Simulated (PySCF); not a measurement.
B(H)(Cl)2(NH3) (BCl2H4N), SMILES ClBCl.N (of its parts, which are bonded in the computed structure), neutral, multiplicity 1. Atoms are numbered in the order given.

```xyz
8

B     -0.5491     0.2109     0.0000
H     -1.7466     0.3748     0.0000
Cl     0.0795    -0.5677     1.5552
Cl     0.0795    -0.5677    -1.5552
N      0.1314     1.6917     0.0000
H      1.1525     1.5957     0.0000
H     -0.1415     2.2171     0.8359
H     -0.1415     2.2171    -0.8359
```

Coordinates come from a B3LYP-D3(BJ)/def2-SVP optimisation.

Level of theory: B3LYP-D3(BJ)/def2-SVP (PySCF 2.14.0).

Frequencies are harmonic and unscaled.

```csv
mode,ν (cm⁻¹),IR (km/mol),Raman (Å⁴/amu),depolarisation,moving atoms (share of kinetic energy)
1,175,0.4,0.1,0.75,H 98 %
2,235,2.9,3.0,0.63,"Cl 76 %, N 12 %"
3,258,10.4,0.6,0.75,"N 34 %, Cl 33 %, H 29 %"
4,347,14.0,0.8,0.63,"Cl 31 %, N 27 %, H 22 %, B 20 %"
5,599,4.2,5.4,0.09,"B 40 %, H 24 %, Cl 24 %, N 12 %"
6,662,80.1,4.6,0.75,"B 48 %, H 24 %, Cl 22 %"
7,712,51.7,2.5,0.73,"B 57 %, N 20 %, H 18 %"
8,872,26.1,3.3,0.55,"H 63 %, B 26 %, N 9 %"
9,900,48.9,3.9,0.75,"H 74 %, B 12 %, N 12 %"
10,1085,210.1,3.4,0.75,"H 74 %, B 22 %"
11,1113,101.4,4.2,0.74,"H 78 %, B 14 %"
12,1326,168.7,5.4,0.30,"H 83 %, N 17 %"
13,1593,32.6,6.2,0.74,H 96 %
14,1605,19.9,5.3,0.75,H 96 %
15,2571,167.0,115.3,0.19,"H 91 %, B 9 %"
16,3423,10.2,133.7,0.00,H 98 %
17,3536,50.9,56.3,0.70,"H 92 %, N 8 %"
18,3551,42.9,78.3,0.75,"H 92 %, N 8 %"
```
